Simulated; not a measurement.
The lithium ion Li+, 2 electrons, occupied as [He] (the NIST ground configuration).

Calculated with a radial shooting solver on a logarithmic mesh with Libxc functionals: non-relativistic Kohn-Sham, PBE, spin-polarised, spherical densities, point nucleus.

Energy parts (eV):
| part | energy |
|---|---|
| total | -197.466 |
| kinetic | 196.336 |
| electron-nucleus | -437.818 |
| Hartree | 89.216 |
| exchange-correlation | -45.201 |

Orbitals (lengths in bohr, moments of r in powers of bohr; <r^-3> diverges for s and p1/2):
| orbital | occ. | eigenvalue (eV) | <r^4> | <r^2> | <r^-3> | <1/r> |
|---|---|---|---|---|---|---|
| 1s | 2 | -60.4092 | 0.5798 | 0.4599 | - | 2.682 |

The highest occupied level is 1s at -60.409 eV. Summed over all electrons, <r^2> = 0.9197 bohr^2, which gives a Langevin (diamagnetic) susceptibility term of -0.728 x 10^-6 cm^3/mol. The electron density at the nucleus is 13.87 e/bohr^3. The density falls to 0.001 e/bohr^3 at r = 1.86 bohr. For comparison, the ionisation energy in NIST's Atomic Spectra Database is 75.640 eV (theoretical). In exact Kohn-Sham theory the highest level is minus the ionisation energy, but local and semilocal functionals leave it too shallow, through self-interaction and a potential that decays too fast; potentials with the right tail come closer.

Run time: the run behind this took 0.04 s of wall time on one thread (processor not recorded).
